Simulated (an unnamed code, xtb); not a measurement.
One start, two levels: C3H9OSi (intended: SMILES CCO[SiH]C), torsions set: C1-C2-O3-Si4 = 120 deg, C2-O3-Si4-C5 = 120 deg.

```xyz
14

C      1.2119     0.7863    -2.0555
C      0.4727    -0.2567    -1.2327
O      0.3920     0.1801     0.1018
Si    -0.8780     0.4866     1.0577
C     -0.9210    -0.5924     2.6252
H      1.3328     0.4419    -3.0787
H      2.1932     0.9670    -1.6234
H      0.6583     1.7209    -2.0567
H     -0.5388    -0.4129    -1.6278
H      1.0045    -1.2164    -1.2701
H     -2.1377     0.3663     0.3184
H      0.0852    -0.8107     2.9786
H     -1.4606    -0.1141     3.4372
H     -1.4146    -1.5462     2.4261
```
Charge 0, spin multiplicity 2.

With GFN2-xTB in xtb the first stationary point (minimum) lies 2.36 kcal/mol below the start; the intended bonds are there; point group C1.

Q: What does PBE0/def2-TZVP, unrestricted (unnamed code) give from the same start?

A: The same connectivity: the first stationary point (minimum) lies 3.02 kcal/mol below the start; the intended bonds are there; point group C1.
Distances (Å): C1–C2 1.512, C1–H6 1.093, C1–H7 1.092, C1–H8 1.093, C2–O3 1.414, C2–H9 1.098, C2–H10 1.095, O3–Si4 1.650, Si4–C5 1.867, Si4–H11 1.503, C5–H12 1.092, C5–H13 1.092, C5–H14 1.094; angles (°): C2–C1–H6 110.4, C2–C1–H7 110.5, C2–C1–H8 110.8, H6–C1–H7 108.5, H6–C1–H8 108.3, H7–C1–H8 108.3, C1–C2–O3 111.5, C1–C2–H9 110.4, C1–C2–H10 110.3, O3–C2–H9 110.5, O3–C2–H10 107.0, H9–C2–H10 107.1, C2–O3–Si4 124.1, O3–Si4–C5 106.9 (the first ones only). GFN2-xTB: This xTB method has no spin polarisation; the multiplicity only sets the occupations.
PBE0: Another start of this set ends 0.25 kcal/mol lower at this level (same bonds; that end against this one: another conformation, C–C–O–Si torsions 164° against 98°; C1).
PBE0: <S²> = 0.75. Bonds are judged by distance (1.2 times the sum of covalent radii, 1.32 for bridging hydrogen, 1.5 where pieces are held stiffly; atoms across a flat four-ring of two O, N, S or halogen bridges, and doubly bridged s-block atoms, are not joined).
